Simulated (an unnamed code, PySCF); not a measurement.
Pulling on the Ge2–H3 bond in GaGeH5 (SMILES [GaH2][GeH3]) (multiplicity 1 held, fragments rigid). Energies count from the point at 1.541 Å.
Geometry at that point (charge 0, multiplicity 1):
```xyz
7

Ga    -1.23044    -0.07769    -0.29200
Ge     1.15730     0.07023     0.27369
H      1.98202    -1.14288    -0.19966
H      1.78713     1.32897    -0.36154
H      1.35930     0.19977     1.79857
H     -2.21720     1.04515     0.20263
H     -1.80127    -1.26983    -1.14606
```

R- and RO- levels are restricted; in cc, def2 and unpolarised 6-31G sets they are followed outwards from rest. Unrestricted levels (U-) break spin symmetry where that is lower. Active spaces are followed from a long bond inwards. Curves can end on different states.

Frozen-core correlation. Filled d and f shells under p-block atoms count as core. Rows in 3-21G carry no dispersion term and start afresh at each structure; the Pople sets are all-electron and without relativity.

Run with the unnamed code (Gaussian basis) for Hartree–Fock, density functionals and correlated methods; PySCF for 3-21G rows.

```
level                                  energy at R = 4.932 Å (kcal/mol)
-------------------------------------  --------------------------------
R-HF/3-21G                                                       167.75
R-PBE/cc-pVTZ                                                    108.03
R-r2SCAN/cc-pVTZ                                                    ___
U-B3LYP/cc-pVTZ                                                   84.75
R-SCS-MP2/cc-pVTZ                                                   ___
U-SCS-MP2/cc-pVTZ                                                 84.90
U-CCSD/cc-pVTZ                                                    84.34
R-CCSD(T)/cc-pVTZ                                                 71.09
FIC-NEVPT4(SD) on CASSCF(2,2)/cc-pVTZ                             84.13
```

The R-CCSD(T) value of 71.09 kcal/mol lies well below U-CCSD (84.34) and FIC-NEVPT4(SD) (84.13): coupled cluster on a closed-shell reference breaks down at so long a bond, so this is a failure of the method and not the bond's true energy.

Question: What belongs in the gaps?

Answer: 
- R-r2SCAN/cc-pVTZ, energy at R = 4.932 Å (kcal/mol): 116.94
- R-SCS-MP2/cc-pVTZ, energy at R = 4.932 Å (kcal/mol): 110.42

Doubts at one or more of the structures used: a restricted determinant that unrestricted orbitals would lower (R-HF/3-21G, R-PBE/cc-pVTZ, R-r2SCAN/cc-pVTZ, R-SCS-MP2/cc-pVTZ, R-CCSD(T)/cc-pVTZ); a spin-contaminated determinant (U-B3LYP/cc-pVTZ, U-SCS-MP2/cc-pVTZ, U-CCSD/cc-pVTZ); other coupled-cluster roots lie near (R-CCSD(T)/cc-pVTZ); T1 above 0.05 (R-CCSD(T)/cc-pVTZ).

The unnamed code is a first-principles code.
